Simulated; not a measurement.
Co+, 26 electrons, occupied as [Ar] 3d7 4p1 (not the ground configuration).

All-electron calculation, Dirac Kohn-Sham, PBE, spin-unpolarised, spherical densities, finite nucleus; open shells fill j = l - 1/2 first; Fermi nuclear charge, rms radius 3.7875 fm. Program: a radial shooting solver on a logarithmic mesh with Libxc functionals.

Energy parts (eV):
| part | energy |
|---|---|
| total | -37896.094 |
| kinetic | 38465.786 |
| electron-nucleus | -90610.715 |
| Hartree | 15857.481 |
| exchange-correlation | -1608.646 |

Orbitals (lengths in bohr, moments of r in powers of bohr; <r^-3> diverges for s and p1/2):
| orbital | occ. | eigenvalue (eV) | <1/r> | <r^-3> | small-component weight |
|---|---|---|---|---|---|
| 1s1/2 | 2 | -7601.633 | 27.03 | - | 9.45e-03 |
| 2s1/2 | 2 | -908.7737 | 5.839 | - | 1.75e-03 |
| 2p1/2 | 2 | -789.6819 | 5.787 | - | 1.74e-03 |
| 2p3/2 | 4 | -774.8570 | 5.676 | 535.1 | 1.71e-03 |
| 3s1/2 | 2 | -112.6963 | 1.836 | - | 3.83e-04 |
| 3p1/2 | 2 | -77.1940 | 1.705 | - | 3.41e-04 |
| 3p3/2 | 4 | -75.3454 | 1.680 | 67.19 | 3.34e-04 |
| 3d3/2 | 4 | -18.5141 | 1.305 | 6.066 | 2.18e-04 |
| 3d5/2 | 3 | -18.3184 | 1.298 | 5.942 | 2.16e-04 |
| 4s1/2 | 0 | -13.6629 | 0.5026 | - | 4.21e-05 |
| 4p1/2 | 1 | -8.2909 | 0.3918 | - | 2.64e-05 |
| 4p3/2 | 0 | -8.1943 | 0.3876 | 3.542 | 2.59e-05 |

The highest occupied level is 4p1/2 at -8.291 eV. The configuration is held as typed, so some empty levels lie below it. Summed over all electrons, <r^2> = 28.99 bohr^2, which gives a Langevin (diamagnetic) susceptibility term of -23 x 10^-6 cm^3/mol. The electron density at the nucleus is 1.722e+04 e/bohr^3.

Run time: the calculation behind this took 5.3 s of wall time on one thread (processor not recorded).
